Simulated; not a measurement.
Reactions of AlH₆PSi (`[AlH2][SiH2]P`).

Computed with an electronic-structure code on PBE0-D4/def2-TZVP structures; ΔE is electronic, products minus reactants. CCSD(T)/CBS is the MP2 limit (def2-TZVPP, def2-QZVPP) plus CCSD(T) − MP2 in def2-TZVPP, frozen cores. This one scheme is used for every species, atoms too. DFT in def2-TZVPP. No spin–orbit coupling; open shells (•) take unrestricted orbitals. Spin–orbit coupling would lower the free atoms: a little for Al, Si. Elements past krypton have def2 core potentials. For Se, Te outer-core shells are correlated without core-valence functions, so the limit isn't a true one: a few kJ/mol of doubt a bond, and 10 to 20 or more in all where bonds break to atoms. Scalar relativity is left out up to krypton. Each species was taken in one conformer, which may not be the lowest.

```
                                                       reaction  HF/CBS(def2) (kJ/mol)  r2SCAN-D4 (kJ/mol)  CCSD(T)/CBS(def2) (kJ/mol)
 `[AlH2][SiH2]P` + `N[SiH2]F` → `F[SiH2][NH][AlH2]` + `[SiH3]P`                   -112                 -99                        -102
                  `[AlH2][SiH2]P` + NH₃ → `N[SiH2]P` + `[AlH3]`                    -51                 -28                         -32
`[AlH2][SiH2]P` + `CC(C)(C)O` → `CC(C)(C)[O][AlH2]` + `[SiH3]P`                   -146                -132                        -133
               `[AlH2][SiH2]P` + CH₃OH → `CO[SiH2][AlH2]` + PH₃                    -77                 -51                         -54
             `[AlH2][SiH2]P` + H₂Te → `P[TeH]` + `[AlH2][SiH3]`                    -16                  -8                         -11
                        `[AlH2][SiH2]P` → Al• + 6 H• + P• + Si•                   1730                2340                        2343
              `[AlH2][SiH2]P` + NH₃ → `[NH2][AlH2]` + `[SiH3]P`                   -108                 -94                         -94
             `[AlH2][SiH2]P` + H₂Se → `[AlH2][SeH]` + `[SiH3]P`                   -135                -124                        -125
                  `[AlH2][SiH2]P` + H–F → `F[SiH2]P` + `[AlH3]`                   -152                -118                        -116
 `[AlH2][SiH2]P` + `C1N[SiH2]1` → `P[SiH]1CN1` + `[AlH2][SiH3]`                     -2                  -4                          -3
```

Largest T1 diagnostic: 0.018, for Al•.

Wall-clock times of runs on species here (2 to 17 atoms): PBE0-D4/def2-TZVPP single point (22 runs), 0.15 to 11 s each on 2 to 4 threads, plus one NVIDIA H100 GPU for one of the runs; CCSD(T)/def2-QZVPP single point (10 runs), 0.75 to 87 s each on 2 threads, plus one NVIDIA H100 GPU for 2 of the runs; CCSD(T)/def2-TZVPP single point (22 runs), 0.25 s to 17 min each on 2 to 4 threads, plus one NVIDIA H100 GPU for one of the runs; PBE0-D4/def2-TZVP vibrational analysis (20 runs), 1.2 s to 3.5 min each on 2 threads. They ran on various AMD EPYC, Arm Neoverse and Intel Xeon processors (where recorded). Some hosts and some GPUs were shared, and the program was a development build.
